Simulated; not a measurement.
Reactions of C$_{4}$H$_{7}$F, SMILES `C=CC(C)F`.

Computed with an electronic-structure code on PBE0-D4/def2-TZVP structures; ΔE is electronic, products minus reactants. CCSD(T)/CBS is the MP2 limit (def2-TZVPP, def2-QZVPP) plus CCSD(T) − MP2 in def2-TZVPP, frozen cores. This one scheme is used for every species. DFT in def2-TZVPP. One conformer a species, not always the lowest.

```tsv
reaction	ωB97X-V (eV)	CCSD/CBS(def2) (eV)	r2SCAN-D4 (eV)	HF/CBS(def2) (eV)	CCSD(T)/CBS(def2) (eV)
`C=CC(C)F` + `BNCC` → `BN(C=C)CC` + `CCF`	0.14	0.16	0.11	0.21	0.13
`C=CC(C)F` + H₂O → `C=CC(O)F` + CH₄	0.02	0.14	0.00	0.01	0.14
`C=CC(C)F` → `FC1CCC1`	0.00	0.14	0.13	0.29	0.15
`C=CC(C)F` → `C=C(C)CF`	0.04	0.05	0.03	0.05	0.05
`C=CC(C)F` → `C=CC` + `[CH]F`	4.05	3.96	4.21	3.51	3.99
`C=CC(C)F` + H₂S → `C=CC(C)S` + H–F	-0.11	-0.25	-0.14	0.08	-0.30
`C=CC(C)F` → `CC(C)=CF`	-0.08	-0.04	-0.12	0.01	-0.05
```

Largest T1 diagnostic: 0.018, for `[CH]F`.

Wall times of runs on species here: CCSD(T)/def2-TZVPP single point (15 runs), 0.25 s to 31 min each. They ran on 2 to 4 threads of various AMD EPYC, Arm Neoverse and Intel Xeon processors (where recorded). Some shared hosts; development build.
